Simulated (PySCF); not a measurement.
Run record: EPR job, `[O+]=C1COC[C@H]1B(F)F` [radical].

Computed with UKS B3LYP, pcH-1 on B C F H O, non-relativistic, mean-field spin-orbit, GIAO (PySCF 2.14.0). Geometry: GFN2-xTB. The input is one job of a driver script: a line of settings, then coordinates in Å.

Command:
```bash
OMP_NUM_THREADS=1 python probes_run.py task.json out
```

Input:
```
{"job": {"kind": "epr", "basis": "pcH-1"}, "charge": 1, "multiplicity": 2}
O     -0.159798    -0.613609    -2.282930
C      0.137112    -0.364420    -1.171047
C      1.487441     0.216441    -0.679156
O      1.607393    -0.123415     0.639622
C      0.387497    -0.481814     1.203132
C     -0.674132    -0.500944     0.111097
B     -1.713556     0.767439     0.121870
F     -2.962528     0.609286    -0.140900
F     -1.252781     1.949175     0.403475
H      2.384313    -0.091305    -1.232414
H      1.350751     1.306414    -0.833356
H      0.533626    -1.462669     1.688893
H      0.147258     0.205066     2.036357
H     -1.273275    -1.416117     0.113192
```

Task: What does the run print?

Result: 
```
UKS, coarse grid
  cycle   1  E = -529.98609398  |g| = 7.81e-01
  cycle   2  E = -529.00732205  |g| = 1.77e+00
  cycle   3  E = -530.11603767  |g| = 4.73e-01
  cycle   4  E = -530.19777028  |g| = 1.60e-01
  cycle   5  E = -530.20581359  |g| = 8.18e-02
  cycle   6  E = -530.20831432  |g| = 1.56e-02
  cycle   7  E = -530.20840233  |g| = 7.84e-03
  cycle   8  E = -530.20842978  |g| = 2.60e-03
  cycle   9  E = -530.20843441  |g| = 1.20e-03
  cycle  10  E = -530.20843557  |g| = 8.65e-04
UKS, final grid
  cycle   1  E = -530.20846712  |g| = 2.33e-03
  cycle   2  E = -530.20843601  |g| = 9.02e-03
  cycle   3  E = -530.20846951  |g| = 4.76e-04
  cycle   4  E = -530.20846958  |g| = 2.61e-04
  cycle   5  E = -530.20846960  |g| = 2.02e-04
  cycle   6  E = -530.20846963  |g| = 5.35e-05
  cycle   7  E = -530.20846963  |g| = 1.40e-05
E = -530.20846963 Eh   <S^2> = 0.7551 (exact 0.7500)
g shifts (ppm)      1          2          3
  rmc          -283       -283       -283
  gc             45          6         16
  oz_so        1050       4269       7180
  total         812       3993       6913
hyperfine (MHz)  atom isotope    a_iso     a_fc   dipolar eigenvalues
    0   17O     -21.75     -21.75   -109.63     50.46     59.17
    1   13C     -39.52     -39.52    -12.99      0.11     12.88
    2   13C       6.17       6.17    -15.68    -12.74     28.42
    3   17O     -37.79     -37.79   -111.35     55.07     56.28
    4   13C     -20.70     -20.70     -6.34     -3.66     10.00
    5   13C       7.44       7.44    -12.69    -10.95     23.64
    6   11B       8.42       8.42     -1.39     -1.22      2.60
    7   19F       4.65       4.65     -9.05     -6.85     15.90
    8   19F      -2.84      -2.84     -4.71     -2.37      7.09
    9    1H       2.03       2.03     -7.93     -3.64     11.57
   10    1H     159.37     159.37     -6.58     -5.18     11.77
   11    1H      81.21      81.21     -5.51     -2.06      7.57
   12    1H     179.84     179.84     -6.16     -5.00     11.17
   13    1H      -8.03      -8.03     -6.40     -1.87      8.27
```

rmc, gc and oz_so are the mass-correction, gauge-correction and orbital-Zeeman/spin–orbit parts of the g shift along its three principal axes; a_iso is the isotropic hyperfine coupling and a_fc its Fermi-contact part. Atoms in this output count from 0.

Task: How far is ⟨S²⟩ from the pure-spin value?

Result: S = 0.5 gives S(S+1) = 0.75; the run has 0.7551, 0.0051 more.

Task: Get g_iso from the total shifts.

Result: Their mean is 3906 ppm; added to g_e = 2.002319 it gives 2.00622.

In short: ⟨S²⟩ 0.755; g_iso 2.0062.

One conformer (not necessarily the lowest) at the GFN2-xTB geometry, without solvent, vibrations or thermal averaging.

Task: Estimate the wall time. Hardware: one thread of an Arm Neoverse V2, no GPU (shared host). And the peak memory of the process?

Result: About 94 s (density and orbital grids were written too), with 1.0 GiB resident at the peak, the Python interpreter and its libraries included.
Labels such as C1 count atoms from 1, the log's own numbers from 0.
